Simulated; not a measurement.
The numbers below are computed, except where a source is named.
Species: the gallium ion Ga18+. Configuration: [Ne] 3s2 3p1.

Code: a radial shooting solver on a logarithmic mesh with Libxc functionals. Model: Dirac Kohn-Sham, exchange-only PBE, spin-unpolarised, spherical densities, finite nucleus; open shells are shared between the two j in proportion to 2j + 1; Fermi nuclear charge, rms radius 3.9973 fm.

Energy parts (eV):
part                   energy
total              -48068.656
kinetic             49145.297
electron-nucleus  -105712.853
Hartree              9954.967
exchange            -1456.067

Orbitals (lengths in bohr, moments of r in powers of bohr; r(max) is where P^2 peaks; r(90%) holds 90 % of the orbital's charge):
[
 {"orbital": "1s1/2", "occ.": "2", "eigenvalue (eV)": "-10936.10", "<r>": "0.04859", "r(max)": "0.03178", "r(90%)": "0.0868", "<1/r>": "31.31"},
 {"orbital": "2s1/2", "occ.": "2", "eigenvalue (eV)": "-1943.811", "<r>": "0.2149", "r(max)": "0.1815", "r(90%)": "0.332", "<1/r>": "6.969"},
 {"orbital": "2p1/2", "occ.": "2", "eigenvalue (eV)": "-1805.045", "<r>": "0.1856", "r(max)": "0.1435", "r(90%)": "0.303", "<1/r>": "6.918"},
 {"orbital": "2p3/2", "occ.": "4", "eigenvalue (eV)": "-1776.681", "<r>": "0.1889", "r(max)": "0.1464", "r(90%)": "0.307", "<1/r>": "6.744"},
 {"orbital": "3s1/2", "occ.": "2", "eigenvalue (eV)": "-704.0979", "<r>": "0.5459", "r(max)": "0.5109", "r(90%)": "0.793", "<1/r>": "2.681"},
 {"orbital": "3p1/2", "occ.": "0.333333", "eigenvalue (eV)": "-658.8293", "<r>": "0.5319", "r(max)": "0.4932", "r(90%)": "0.788", "<1/r>": "2.620"},
 {"orbital": "3p3/2", "occ.": "0.666667", "eigenvalue (eV)": "-652.6656", "<r>": "0.5372", "r(max)": "0.4986", "r(90%)": "0.795", "<1/r>": "2.580"}
]

The highest occupied level is 3p3/2 at -652.67 eV. The density falls to 0.001 e/bohr^3 at r = 1.33 bohr. For comparison, the ionisation energy in NIST's Atomic Spectra Database is 677 eV (semi-empirical). In exact Kohn-Sham theory the highest level is minus the ionisation energy, but local and semilocal functionals leave it too shallow, through self-interaction and a potential that decays too fast; potentials with the right tail come closer.

Beside tabulated values, note that spin-unpolarised runs miss the spin-polarisation part of the exchange energy of open shells.

The calculation behind this took 0.05 s on one thread (processor not recorded).
